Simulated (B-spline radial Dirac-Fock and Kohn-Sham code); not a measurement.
Characteristic X-ray lines: Po²⁺

System: the Po²⁺ ion, [Xe] 4f14 5d10 6s2 6p2.

Input file task.json (cfg lists n, l and occupation; rrms is the nuclear radius in fm):

```json
{"items": [{
  "Z": 84,
  "q": 2,
  "cfg": [[1, 0, 2], [2, 0, 2], [2, 1, 6], [3, 0, 2], [3, 1, 6], [3, 2, 10], [4, 0, 2], [4, 1, 6], [4, 2, 10], [4, 3, 14], [5, 0, 2], [5, 1, 6], [5, 2, 10], [6, 0, 2], [6, 1, 2]],
  "A": 209,
  "rrms": 5.5628,
  "do": ["binding"]
}]}
```

Launch: `python xray_run.py task.json out`

Model: relaxed Dirac-Fock hole states (ΔSCF) with Breit and QED corrections and a finite nucleus. Program: an atomic code on a B-spline grid. A line energy is the difference of two single-hole energies; the list is a selection of electric-dipole transitions between resolved j subshells. Correlation and solid-state effects are left out.

```csv
line,energy (eV),wavelength (Å)
K-N3,92373.9,0.13422
K-N2,92236.2,0.13442
K-M3,89796.2,0.13807
K-M2,89245.2,0.13893
K-L3,79284.9,0.15638
K-L2,76856.8,0.16132
L1-O3,16828.1,0.73677
L1-N3,16213.4,0.76470
L2-O4,16204.9,0.76510
L1-N2,16075.7,0.77125
L2-N4,15738.7,0.78777
L2-N1,15242.9,0.81339
L3-O5,13780.3,0.89972
L1-M3,13635.7,0.90926
L3-O1,13626.8,0.90986
L2-M4,13442.8,0.92231
L3-N5,13336.3,0.92967
L3-N4,13310.6,0.93147
L1-M2,13084.7,0.94755
L3-N1,12814.8,0.96751
L2-M1,12076.6,1.0266
L3-M5,11129.1,1.1140
L3-M4,11014.7,1.1256
L3-M1,9648.6,1.2850
M3-N5,2824.9,4.3889
M4-N6,2612.1,4.7465
M5-N7,2503.4,4.9526
M5-N6,2497.6,4.9640
M5-N3,1959.9,6.3260
M4-N2,1936.7,6.4019
```

Values without a named source are computed, but for edge energies of neutral atoms, which are taken from tables.
